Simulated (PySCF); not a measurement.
AlSe: a base run and its variants

Base input, run as `python input.py` with PySCF 2.14:

```python
from pyscf import gto, scf, mp

mol = gto.M(
    atom='Al 0 0 0; Se 0 0 2.31',
    basis='cc-pvdz-dk',
    charge=0,
    spin=1,
    symmetry=True,
    verbose=4,
)
mf = scf.UHF(mol)
mf = mf.sfx2c1e()
mf.kernel()
mp.MP2(mf, frozen=14).kernel()
mf.dip_moment()
print('orbital energies (hartree):', [e[max(0, n-3):n+3].round(4) for e, n in zip(mf.mo_energy, mol.nelec)])
```

Base result: E(SCF) = -2670.354289 Eh, 15 cycles, E(MP2) − E(SCF) = -0.16327 Eh, ⟨S²⟩ = 0.799, μz(SCF) = -4.33 D. The bond length is a typed value, not an optimised one. No search for the lowest solution was made.

Wall time 1.1 s on one thread of a shared host.

Each row names what differs from the base; energies in brackets are changes from the base.

| change | result |
| --- | --- |
| functional: none (Hartree–Fock) → o3lyp; SCF type: UHF → UKS; step after the SCF: mp2 → analyze | E(SCF) = -2673.120962 Eh, 12 cycles, ⟨S²⟩ = 0.757, μz(SCF) = -3.47 D |
| spin (2S): 1 → 5 [a high spin state] | E(SCF) = -2670.191029 Eh (+4.4425 eV), 11 cycles, E(MP2) − E(SCF) = -0.10682 Eh, ⟨S²⟩ = 8.759, μz(SCF) = 4.37 D |
| length unit: angstrom → bohr [unsound on purpose] | E(SCF) = -2669.007299 Eh (+36.6535 eV), 11 cycles, E(MP2) − E(SCF) = -0.15137 Eh, ⟨S²⟩ = 0.758, μz(SCF) = -0.55 D |
| geometry: bond 2.31 → bond 2.379 | E(SCF) = -2670.350471 Eh (+0.1039 eV), 13 cycles, E(MP2) − E(SCF) = -0.16099 Eh, ⟨S²⟩ = 0.808, μz(SCF) = -4.38 D |
| geometry: bond 2.31 → bond 2.241 | E(SCF) = -2670.357071 Eh (-0.0757 eV), 14 cycles, E(MP2) − E(SCF) = -0.16509 Eh, ⟨S²⟩ = 0.788, μz(SCF) = -4.32 D |
| basis set: cc-pvdz-dk → sto-3g; spin-free X2C: on → off | E(SCF) = -2612.538709 Eh, 12 cycles, E(MP2) − E(SCF) = -0.03218 Eh, ⟨S²⟩ = 0.779, μz(SCF) = -6.07 D |
| basis set: cc-pvdz-dk → lanl2dz; core potential: off → on; spin-free X2C: on → off; frozen orbitals: 14 → 0 | E(SCF) = -10.931783 Eh, 13 cycles, E(MP2) − E(SCF) = -0.05838 Eh, ⟨S²⟩ = 0.785, μz(SCF) = -4.93 D |
| electric field along z (a.u.): none → 0.05; point-group symmetry: on → off [may be another electronic state] [spin-contaminated] | E(SCF) = -2670.446560 Eh (-2.5108 eV), E(MP2) − E(SCF) = -0.14809 Eh, ⟨S²⟩ = 1.125, μz(SCF) = 11.52 D |
| damping: none → 0.2 | E(SCF) = -2670.354289 Eh (+0.0000 eV), 17 cycles, E(MP2) − E(SCF) = -0.16327 Eh, ⟨S²⟩ = 0.799, μz(SCF) = -4.33 D |
| geometry: bond 2.31 → bond 2.888 | E(SCF) = -2670.312450 Eh (+1.1385 eV), 14 cycles, E(MP2) − E(SCF) = -0.14853 Eh, ⟨S²⟩ = 0.797, μz(SCF) = -6.39 D |
| geometry: bond 2.31 → bond 4.62 [spin-contaminated] | E(SCF) = -2670.220542 Eh (+3.6394 eV), E(MP2) − E(SCF) = -0.15110 Eh, ⟨S²⟩ = 1.056, μz(SCF) = -13.20 D |
| geometry: bond 2.31 → bond 2.033 | E(SCF) = -2670.351030 Eh (+0.0887 eV), 13 cycles, E(MP2) − E(SCF) = -0.16524 Eh, ⟨S²⟩ = 0.764, μz(SCF) = -4.02 D |
| spin (2S): 1 → 49 [unsound on purpose] | stops with AssertionError |
| charge: 0 → 2 [spin-contaminated] | not converged: SCF after 50 cycles |
| SCF type: UHF → RHF [runs as restricted open-shell] | E(SCF) = -2670.347085 Eh (+0.1960 eV), 12 cycles, E(MP2) − E(SCF) = -0.17054 Eh, μz(SCF) = -4.79 D |
| geometry: bond 2.31 → bond 2.587 | E(SCF) = -2670.335916 Eh (+0.5000 eV), 15 cycles, E(MP2) − E(SCF) = -0.15444 Eh, ⟨S²⟩ = 0.813, μz(SCF) = -4.90 D |
| PCM solvent, dielectric constant: none → 78.36; step after the SCF: mp2 → analyze | E(SCF) = -2670.376887 Eh (-0.6149 eV), 13 cycles, ⟨S²⟩ = 0.779, μz(SCF) = -8.06 D |

**Question.** Order these changes by how far they move the SCF energy from the base, largest first: (1) PCM solvent, dielectric constant: none → 78.36; step after the SCF: mp2 → analyze; (2) electric field along z (a.u.): none → 0.05; point-group symmetry: on → off; (3) geometry: bond 2.31 → bond 2.888; (4) geometry: bond 2.31 → bond 4.62.

**Answer.** (4) +3.6394 eV, (2) -2.5108 eV, (3) +1.1385 eV, (1) -0.6149 eV.
